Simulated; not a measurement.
**Ring closure by c–h transfer**

Start structure (CH3BBrClO, singlet), relaxed at PBE0-D4/def2-TZVP:

B1  (0.020, -1.148, 0.539)
Br2  (0.743, -2.918, 0.653)
O3  (0.521, -0.327, -0.380)
C4  (0.075, 1.009, -0.570)
H5  (0.228, 1.597, 0.337)
Cl6  (-1.267, -0.668, 1.638)
H7  (-0.984, 1.027, -0.833)
H8  (0.664, 1.427, -1.384)
(Å)

The step: CH₃BBrClO ([CH3][O][B]([Cl])[Br]) → CH₂BClO ([Cl][B]1[CH2][O]1) + HBr; bonds formed: B1–C4, Br2–H5; bonds broken: B1–Br2, C4–H5. Basis: def2-TZVPP and def2-QZVPP; cores frozen in the correlated methods. Filled d shells of the heavier atoms are correlated. The def2 sets are not built for correlating such inner shells, so the correlated values are less sure here. Extrapolation: Hartree–Fock as exp(−7.88 √X), correlation as X^−2.97. Energies below are by CCSD(T) at an estimated basis limit (MP2 extrapolated from triple and quadruple zeta, plus CCSD(T) − MP2 in triple zeta).

Q: What are the electronic barrier and the energy of the step, from the start structure to the end structure? (To be estimated.)

A: Computed: Barrier 326.9 kJ/mol; step energy 241.9 kJ/mol (uphill); reverse barrier, their difference, 85.0 kJ/mol. Barrier and step energy count from the start structure, the reverse barrier from the end structure.

The saddle point: One imaginary mode of 746i cm⁻¹.
```json
{"pair": "B1–C4", "start (Å)": "2.43", "saddle (Å)": "1.59", "end (Å)": "1.51"}
{"pair": "Br2–H5", "start (Å)": "4.56", "saddle (Å)": "1.61", "end (Å)": "1.43"}
{"pair": "B1–Br2", "start (Å)": "1.92", "saddle (Å)": "2.45", "end (Å)": "4.00"}
{"pair": "C4–H5", "start (Å)": "1.09", "saddle (Å)": "1.66", "end (Å)": "2.39"}
```

Zero-point energy (harmonic, PBE0-D4): ZPE is 129.0 kJ/mol at the start and 111.0 kJ/mol at the saddle, so the barrier goes from 326.9 to 309.0 kJ/mol.

The T1 diagnostic stays at or below 0.012.

Labels in which every atom is bracketed show which atoms are joined, not bond orders.

For scale, one of the runs: CCSD(T)/def2-TZVPP, 225 basis functions, launched by `dft run in.yaml --threads 8 --pin off --events-out ev --progress --plain --max-ram 19148MiB`. The run took 21 s on 8 CPU threads of an Intel Xeon 6975P-C (shared host), with 4 GiB of host memory at its peak.
